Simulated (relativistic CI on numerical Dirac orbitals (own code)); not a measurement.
Method of calculation: Dirac-Coulomb-Breit CI, KLI orbitals optimised for each configuration, model QED (radiative potential, 1s self-energy scaled to tabulated hydrogen-like ionisation energies), unscaled Slater integrals (own radial code, finite nucleus).

Configurations in the expansion (outside the closed core [Ar] 3d10): 4s2.4p6.4d5, 4s2.4p6.4d4.4f, 4s2.4p5.4d6, 4s2.4p5.4d5.4f, 4s.4p6.4d6, 4s.4p6.4d5.4f, 4s2.4p6.4d4.5s, 4s2.4p6.4d3.4f.5s, 4s2.4p6.4d4.5p, 4s2.4p6.4d4.5d, 4s2.4p5.4d5.5s, 4s2.4p6.4d4.5f, 4p6.4d6.4f, 4s2.4p6.4d3.5s.5p, 4s.4p6.4d4.4f.5s, 4s2.4p6.4d4.5g, 4s2.4p6.4d4.6s, 4p6.4d7, 4p5.4d8, 4p5.4d7.4f, 4s2.4p6.4d3.5s2, 4s2.4p6.4d2.4f.5s2, 4s2.4p5.4d3.4f.5s2, 4s.4p6.4d3.4f.5s2. Double excitations out of closed p, d and f shells are left out; levels of such configurations are missing from the list, as are those of other unlisted configurations, and high levels can miss mixing partners. These lack a partner that the ground configuration has and come out too high: 4s2.4p5.4d5.5s.

At this charge energies of transitions that change n are usually good to better than 1 %, and those within a shell (Δn = 0) to a few per cent.

Outline of the computed level scheme of Md LXI. Lowest level of each configuration: 4s2.4p6.4d5 2D_5/2 at 0.000 eV; 4s2.4p6.4d4.4f 4G°_5/2 at 316.867 eV; 4s2.4p5.4d6 4G°_11/2 at 361.228 eV.

Some strong electric-dipole decays among the lowest 45 levels: 4s2.4p5.4d6 4D°_7/2 → 4s2.4p6.4d5 2D_5/2 (2.6e+11 s⁻¹); 4s2.4p5.4d6 4D°_7/2 → 4s2.4p6.4d5 2D_5/2 (2.5e+11 s⁻¹); 4s2.4p6.4d4.4f 2F°_7/2 → 4s2.4p6.4d5 2D_5/2 (7.0e+10 s⁻¹); 4s2.4p5.4d6 4D°_7/2 → 4s2.4p6.4d5 2G_9/2 (1.8e+10 s⁻¹); 4s2.4p5.4d6 4G°_11/2 → 4s2.4p6.4d5 2H_11/2 (1.6e+10 s⁻¹); 4s2.4p5.4d6 4F°_9/2 → 4s2.4p6.4d5 4G_7/2 (1.1e+10 s⁻¹); 4s2.4p5.4d6 4F°_9/2 → 4s2.4p6.4d5 2H_11/2 (1.0e+10 s⁻¹); 4s2.4p5.4d6 4G°_11/2 → 4s2.4p6.4d5 2G_9/2 (7.9e+09 s⁻¹).

LS names give the leading component of a level, which can be under half, so a name can repeat, a term be missing and a line seem to break the LS rules.

The run behind this took 12 s (wall time) on one thread of AMD EPYC 7B13 (Zen 3). The host was shared with other jobs.
